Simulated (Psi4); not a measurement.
Intended: C4H10O, charge +1, doublet, geometry from GFN2-xTB (a state made from the parent by changing its charge; the spin is typed, not shown lowest), B3LYP/6-31G run with Psi4.

Psi4 was given this input:
```
memory 2 GB

molecule mol {
1 2
C    -2.35982969   -0.03023635    0.13916635
C    -0.97011987    0.00027248   -0.40685575
C     0.09692071   -0.53950406    0.56070054
C     1.45683769   -0.39082859   -0.09074227
O     1.77147372    0.95186914   -0.13961120
H    -2.76897938   -1.04563552    0.20110872
H    -2.76897938   -1.04563552    0.20110872
H    -3.03834302    0.48591634   -0.54588573
H    -2.40990028    0.39659707    1.13937189
H    -0.62619785    1.03693804   -0.58850743
H    -0.93117855   -0.49041316   -1.38693177
H     0.07997256    0.02408467    1.49361956
H    -0.12117966   -1.58875650    0.77466880
H     1.48827799   -0.85532211   -1.09316915
H     2.20739124   -0.94983897    0.50690880
H     2.60549408    1.13325596   -0.59790727
}

set basis 6-31g
set reference uks

energy('b3lyp')
print_variables()
```

Output, abridged:

```
Traceback (most recent call last):
  File "psi4", line 375, in <module>
  File "<string>", line 15, in <module>
  File "site-packages/psi4/driver/molutil.py", line 285, in geometry
  File "site-packages/qcelemental/molparse/from_string.py", line 277, in from_string
  File "site-packages/qcelemental/molparse/from_arrays.py", line 97, in from_input_arrays
  File "site-packages/qcelemental/molparse/from_arrays.py", line 352, in from_arrays
  File "site-packages/qcelemental/molparse/from_arrays.py", line 612, in validate_and_fill_geometry

qcelemental.exceptions.ValidationError: Following atoms are too close: [(5, np.int64(6), np.float64(0.0))]

Printing out the relevant lines from the Psithon --> Python processed input file:
    from psi4.driver.wrapper_database import database, db, DB_RGT, DB_RXN
    from psi4.driver.wrapper_autofrag import auto_fragments
    psi4_io = core.IOManager.shared_object()
    core.set_memory_bytes(2000000000)

--> mol = geometry("""
    1 2
    C    -2.35982969   -0.03023635    0.13916635
    C    -0.97011987    0.00027248   -0.40685575
    C     0.09692071   -0.53950406    0.56070054
    C     1.45683769   -0.39082859   -0.09074227

!---------------------------------------------------------------------!
!                                                                     !
!  Following atoms are too close: [(5, np.int64(6), np.float64(0.0))] !
!                                                                     !
!---------------------------------------------------------------------!
```

**Question.** What went wrong, and how is it mended?

**Answer.** The line of atom 6 was pasted twice. The program stops before any SCF cycle: `qcelemental.exceptions.ValidationError: Following atoms are too close: [(5, np.int64(6), np.float64(0.0))]`. Mend: delete the second copy.
```diff
 1 2
-C    -2.35982969   -0.03023635    0.13916635
-C    -0.97011987    0.00027248   -0.40685575
-C     0.09692071   -0.53950406    0.56070054
-C     1.45683769   -0.39082859   -0.09074227
-O     1.77147372    0.95186914   -0.13961120
-H    -2.76897938   -1.04563552    0.20110872
-H    -2.76897938   -1.04563552    0.20110872
-H    -3.03834302    0.48591634   -0.54588573
-H    -2.40990028    0.39659707    1.13937189
-H    -0.62619785    1.03693804   -0.58850743
-H    -0.93117855   -0.49041316   -1.38693177
-H     0.07997256    0.02408467    1.49361956
-H    -0.12117966   -1.58875650    0.77466880
-H     1.48827799   -0.85532211   -1.09316915
-H     2.20739124   -0.94983897    0.50690880
-H     2.60549408    1.13325596   -0.59790727
+  C    -2.359830   -0.030236    0.139166
+  C    -0.970120    0.000272   -0.406856
+  C     0.096921   -0.539504    0.560701
+  C     1.456838   -0.390829   -0.090742
+  O     1.771474    0.951869   -0.139611
+  H    -2.768979   -1.045636    0.201109
+  H    -3.038343    0.485916   -0.545886
+  H    -2.409900    0.396597    1.139372
+  H    -0.626198    1.036938   -0.588507
+  H    -0.931179   -0.490413   -1.386932
+  H     0.079973    0.024085    1.493620
+  H    -0.121180   -1.588756    0.774669
+  H     1.488278   -0.855322   -1.093169
+  H     2.207391   -0.949839    0.506909
+  H     2.605494    1.133256   -0.597907
 }
```
The mended run converges to -233.23838 Eh.
